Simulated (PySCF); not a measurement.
**Computed data sheet: `CCC1=CC=N[CH][CH+]1` [radical]**

Species: C7H9N (charge +1 and doublet state).
Numbering: `[CH3:1][CH2:2][C:3]1=[CH:4][CH:5]=[N:6][CH:7][CH+:8]1` (hydrogens: H9, H10, H11 on C1; H12, H13 on C2; H14 on C4; H15 on C5; H16 on C7; H17 on C8)

**PBE0-D3(BJ)/def2-SVP geometry optimisation, gas phase (PySCF)**

```yaml
Point_group: C1
Rotational_constants_A_B_C: 4.591, 1.521, 1.244 GHz
```

From UKS B3LYP, IGLO-III on C N, pcH-1 on H, non-relativistic, mean-field spin-orbit, GIAO (PySCF):

```yaml
Isotropic_g_value: 2.00321
Principal_g_values: 2.00214, 2.00274, 2.00477
Spin_squared_⟨S²⟩: 0.757
Largest_Mulliken_spin_population: 0.82 on N6
Largest_isotropic_hyperfine_couplings_means_over_sets_of_like_nuclei: 14N +113.1 (N6), 1H +92.8 (H15/H16), 13C +35.8 (C4/C8), 1H +34.7 (H14/H17), 13C -13.4 (C5/C7) MHz
```

Monoisotopic mass of the ion (most abundant isotopes, electron mass counted): 107.0730 u.

With B = h/(8π²I), that is 505.379 GHz u Å² over I, the principal moments of inertia are 110.1, 332.2 and 406.4 u Å² (most abundant isotopes). The rotational constants make it an asymmetric top with κ = (2B − A − C)/(A − C) = -0.83, nearer the prolate limit (−1). g_iso is shifted by about +890 ppm from the free-electron value 2.002319; the principal values span 0.0026. At 9.50 GHz, hν = g·μB·B₀ (B₀ the magnetic field) puts the centre of the isotropic spectrum, to first order, at 338.8 mT. ⟨S²⟩ is 0.007 above the pure-spin value S(S + 1) = 0.75.

Couplings of like nuclei are plain means over topologically equivalent atoms, as if these changed places fast (by rotation of a methyl-like group, say); in this geometry the members of some sets differ.

The values belong to the conformer `[CH3:1][CH2:2][C:3]1=[CH:4][CH:5]=[N:6][CH:7][CH+:8]1`: C1–C2–C3–C4 107°.

Of two timed runs behind this (inputs of 17 atoms), the shorter took 1.9 min of wall time and the longer 2.5 min, on one thread (processor not recorded). Of these: PBE0-D3(BJ)/def2-SVP geometry optimisation, 2.5 min.
